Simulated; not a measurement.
## Competing steps

Reactants: CH₅B ([BH2][CH3]) + H₂O + HF (brackets give SMILES or just the links). Saddle points were found for several chosen steps; others may exist. Gas-phase electronic energies, without zero-point energy, by CCSD(T) at an estimated basis limit (MP2 extrapolated from triple and quadruple zeta, plus CCSD(T) − MP2 in triple zeta); the program, def2-TZVPP and QZVPP, frozen cores, on PBE0-D4/def2-TZVP structures. Extrapolation: Hartree–Fock as exp(−7.88 √X), correlation as X^−2.97. No counterpoise correction.

Q: Rank the steps by the energy of their saddle points, lowest first, and give each saddle's height above the lowest. (An estimate is asked for; the value comes from the calculation.)
A. ligand exchange through a proton shuttle, to BH₂F ([BH2][F]) + CH₄ + H₂O (breaks or loosens B–C, F–H, H–O; forms B–F, C–H, H–O)
B. ligand exchange through a proton shuttle, to BH₃O ([BH2][OH]) + CH₄ + HF (breaks or loosens B–C, F–H, H–O; forms B–O, C–H, F–H)

A: By the calculation: A (0.0 kJ/mol), B (11.1 kJ/mol). Heights count from the lowest.

The lowest of these saddles lies at 18.6 kJ/mol relative to the separated reactants.

Q: Does the lowest of these saddles lead to the lowest end structure (the products still in contact)? (Judge from chemistry; the calculation decides.)

A: By the calculation: No: the step over a higher saddle ends lower. Relative to the separated reactants, the ends lie at -158.1 (BH₂F ([BH2][F]) + CH₄ + H₂O); -177.1 (BH₃O ([BH2][OH]) + CH₄ + HF) kJ/mol.

No T1 diagnostic of these runs exceeds 0.011.

For scale, one of the runs: CCSD(T)/def2-TZVPP, 236 basis functions, launched by `dft run in.yaml --threads 4 --pin off --events-out ev --progress --plain --max-ram 9574MiB`. The run took 2.5 min on 4 CPU threads of an Intel Xeon (shared host), with 4.7 GiB of host memory at its peak.
